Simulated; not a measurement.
Reactions of B2FH4N (`NBBF`).

Gas-phase electronic energies from the program, PBE0-D4/def2-TZVP geometries. CCSD(T)/CBS is the MP2 limit (def2-TZVPP, def2-QZVPP) plus CCSD(T) − MP2 in def2-TZVPP, frozen cores. This one scheme is used for every species. Functionals use def2-TZVPP. For Br, Se outer-core shells are correlated without core-valence functions, which leaves a few kJ/mol of doubt a bond. Scalar relativity is left out up to krypton. Each species was taken in one conformer, which may not be the lowest.

```json
{"reaction": "`NBBF` + `C1=CC1` → `NBC1C=C1` + `BF`", "RPA@PBE/def2-TZVPP (eV)": "-0.35", "HF/CBS(def2) (eV)": "-0.41", "B2PLYP (eV)": "-0.38", "CCSD/CBS(def2) (eV)": "-0.38"}
{"reaction": "`NBBF` + `NC=O` → `NBNC=O` + `BF`", "RPA@PBE/def2-TZVPP (eV)": "-1.11", "HF/CBS(def2) (eV)": "-1.26", "B2PLYP (eV)": "-1.14", "CCSD/CBS(def2) (eV)": "-1.13"}
{"reaction": "`NBBF` + HBr → `NBBr` + `BF`", "RPA@PBE/def2-TZVPP (eV)": "-1.12", "HF/CBS(def2) (eV)": "-1.27", "B2PLYP (eV)": "-1.19", "CCSD/CBS(def2) (eV)": "-1.18"}
{"reaction": "`NBBF` + CH₃OH → `COBF` + `BN`", "RPA@PBE/def2-TZVPP (eV)": "-1.89", "HF/CBS(def2) (eV)": "-2.08", "B2PLYP (eV)": "-2.00", "CCSD/CBS(def2) (eV)": "-1.93"}
{"reaction": "`NBBF` + `N=CO` → `NB/N=C/O` + `BF`", "RPA@PBE/def2-TZVPP (eV)": "-0.96", "HF/CBS(def2) (eV)": "-1.16", "B2PLYP (eV)": "-1.06", "CCSD/CBS(def2) (eV)": "-0.99"}
{"reaction": "`NBBF` + HBr → `FBBr` + `BN`", "RPA@PBE/def2-TZVPP (eV)": "-1.16", "HF/CBS(def2) (eV)": "-1.27", "B2PLYP (eV)": "-1.24", "CCSD/CBS(def2) (eV)": "-1.21"}
{"reaction": "`NBBF` + `C[SeH]` → `C[Se]BF` + `BN`", "RPA@PBE/def2-TZVPP (eV)": "-1.08", "HF/CBS(def2) (eV)": "-1.04", "B2PLYP (eV)": "-1.13", "CCSD/CBS(def2) (eV)": "-1.10"}
{"reaction": "`NBBF` + CH₃NH₂ → `CNBF` + `BN`", "RPA@PBE/def2-TZVPP (eV)": "-1.75", "HF/CBS(def2) (eV)": "-1.89", "B2PLYP (eV)": "-1.87", "CCSD/CBS(def2) (eV)": "-1.81"}
{"reaction": "`NBBF` + `N[SiH3]` → `FBN[SiH3]` + `BN`", "RPA@PBE/def2-TZVPP (eV)": "-1.68", "HF/CBS(def2) (eV)": "-1.82", "B2PLYP (eV)": "-1.76", "CCSD/CBS(def2) (eV)": "-1.72"}
{"reaction": "`NBBF` + `FCS` → `FBSCF` + `BN`", "RPA@PBE/def2-TZVPP (eV)": "-1.09", "HF/CBS(def2) (eV)": "-1.12", "B2PLYP (eV)": "-1.17", "CCSD/CBS(def2) (eV)": "-1.11"}
```

Problem. Give the CCSD(T)/CBS values in the same order. (Estimate.)

Solution. The program gave: -0.39, -1.12, -1.17, -1.92, -0.99, -1.21, -1.13, -1.81, -1.72, -1.14 eV.

Largest T1 diagnostic: 0.016, for `NC=O`.

Wall times of runs on species here (2 to 11 atoms): PBE0-D4/def2-TZVPP single point (22 runs), 0.3 to 5.5 s each on 2 to 4 threads; PBE0-D4/def2-TZVP relaxation (22 runs), 1.4 to 46 s each on 2 to 4 threads; CCSD(T)/def2-QZVPP single point (8 runs), 4.8 s to 9.2 min each on 2 to 4 threads, plus one NVIDIA H100 GPU for 2 of the runs; CCSD(T)/def2-TZVPP single point (22 runs), 0.8 s to 8.5 min each on 2 to 4 threads, plus one NVIDIA H100 GPU for one of the runs; MP2/def2-QZVPP single point (12 runs), 4.9 to 47 s each on 2 threads; PBE0-D4/def2-TZVP vibrational analysis (22 runs), 2.1 s to 4.6 min each on 2 to 4 threads. They ran on various AMD EPYC, Arm Neoverse and Intel Xeon processors (where recorded). Some hosts and some GPUs were shared with other jobs. The program was a development build.
